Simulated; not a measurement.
This geometry of C₂H₁₁AlN₂Si (17 atoms, charge 0, multiplicity 1) is a first-order saddle point.

The calculation used RKS PBE-D4/STO-3G.

```xyz
17
Properties=species:S:1:pos:R:3
C -1.638 -1.239 -0.610
Si -0.111 -0.675 0.354
N 0.283 -1.932 1.528
N 1.306 -0.003 -0.473
C 1.060 1.440 -0.892
Al 0.137 2.313 0.592
H -1.474 -1.168 -1.698
H -2.511 -0.614 -0.362
H -1.893 -2.285 -0.370
H -0.492 0.560 1.128
H 1.296 -1.867 1.819
H 0.185 -2.896 1.107
H 1.609 -0.578 -1.312
H 0.485 1.497 -1.848
H 2.051 1.898 -1.112
H -1.223 2.925 0.335
H 0.911 2.624 1.853
```

**Question.** Which two structures does it join? (They come from a converged band through this point; their orientation in space is the band's.)

**Answer.** No bond is made or broken. The dihedral H7–C1–Si2–N4 goes from 67 to -56°. The two ends are copies of one structure, up to a mirror image or an exchange of like atoms.

Initial state:

```xyz
17
Properties=species:S:1:pos:R:3
C -1.637 -1.247 -0.584
Si -0.084 -0.688 0.329
N 0.378 -1.969 1.446
N 1.289 0.037 -0.520
C 1.012 1.489 -0.881
Al 0.114 2.295 0.656
H -1.433 -2.107 -1.244
H -2.042 -0.432 -1.206
H -2.418 -1.548 0.134
H -0.472 0.521 1.143
H 1.407 -1.928 1.676
H 0.221 -2.929 1.038
H 1.589 -0.506 -1.380
H 0.412 1.570 -1.820
H 1.989 1.970 -1.109
H -1.260 2.898 0.455
H 0.916 2.574 1.907
```

Final state:

```xyz
17
Properties=species:S:1:pos:R:3
C -1.641 -1.251 -0.587
Si -0.109 -0.673 0.350
N 0.307 -1.913 1.532
N 1.295 -0.001 -0.492
C 1.051 1.443 -0.909
Al 0.147 2.315 0.588
H -2.049 -0.439 -1.210
H -2.429 -1.567 0.118
H -1.415 -2.104 -1.249
H -0.504 0.571 1.105
H 1.333 -1.874 1.777
H 0.152 -2.885 1.151
H 1.601 -0.578 -1.327
H 0.467 1.501 -1.859
H 2.040 1.898 -1.138
H -1.202 2.956 0.346
H 0.937 2.600 1.845
```

**Question.** How far does it lie above each of them?

**Answer.** 0.7 kcal/mol above the first and 0.7 kcal/mol above the second. This is the barrier of this one path; another mechanism may lie lower. Limits of this set-up: minimal basis.

Time of the run: 5.4 min on 1 thread of Arm Neoverse V2, on a shared host, peak memory 0.23 GiB.
